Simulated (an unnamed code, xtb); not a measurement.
# Relative energy of two isomers of C4H8OSSe

Structure a is `CC[Se]C(=S)OC`, a singlet and structure b is `C[Se]CC(=O)CS`, a singlet. Both are isolated molecules in the gas phase, relaxed with B3LYP-D3(BJ)/def2-SVP, each in the lowest conformer that the search found.

Task: Which of the two would you expect CCSD(T)/def2-SVP + ΔMP2/def2-TZVPP electronic energies to favour?

Result: Structure b; the calculation gives E(b) − E(a) = −10.5 kJ/mol.

How the difference moves with the method:

```csv
level,geometry,E(b) − E(a) (kJ/mol),departure from the last row (kJ/mol),"job, with rough time for the two"
B3LYP-D3(BJ)/def2-SVP,B3LYP-D3(BJ)/def2-SVP,−1.8,+8.7,"optimisation, 2 min"
HF/def2-SVP,B3LYP-D3(BJ)/def2-SVP,−22.7,−12.2,part of the CCSD(T) run
MP2/def2-SVP,B3LYP-D3(BJ)/def2-SVP,−7.4,+3.2,part of the CCSD(T) run
CCSD(T)/def2-SVP,B3LYP-D3(BJ)/def2-SVP,−14.0,−3.5,single point
CCSD(T)/def2-SVP + ΔMP2/def2-TZVPP,B3LYP-D3(BJ)/def2-SVP,−10.5,,"single point, 2.6 min"
```

As drawn, b has 1 C–C, 1 C=O, 1 C–S, 1 S–H in place of 1 C=S, 2 C–O, 1 C–H.

B3LYP-D3(BJ)/def2-SVP finds them nearly level. The largest departure from CCSD(T)/def2-SVP + ΔMP2/def2-TZVPP is that of HF/def2-SVP, 12.2 kJ/mol. Levels run at GFN2-xTB geometries aren't shown. The last row adds to CCSD(T) the change of the MP2 difference between the two basis sets, here +3.5 kJ/mol.

With thermal terms from frequencies at re-optimised GFN2-xTB minima (ideal gas, soft modes damped towards free rotors, one conformer each, 298.15 K, 1 atm): on the last row, ΔE + ΔZPE = −22.7, ΔH = −22.7, ΔG = −22.9 kJ/mol.

The correlated steps freeze 19 core orbitals; the filled d shell of Se is correlated, in a basis made for valence electrons. Programs: unnamed code, xtb 6.7.1; the last row on 4 threads of Arm Neoverse V1 on a shared host.
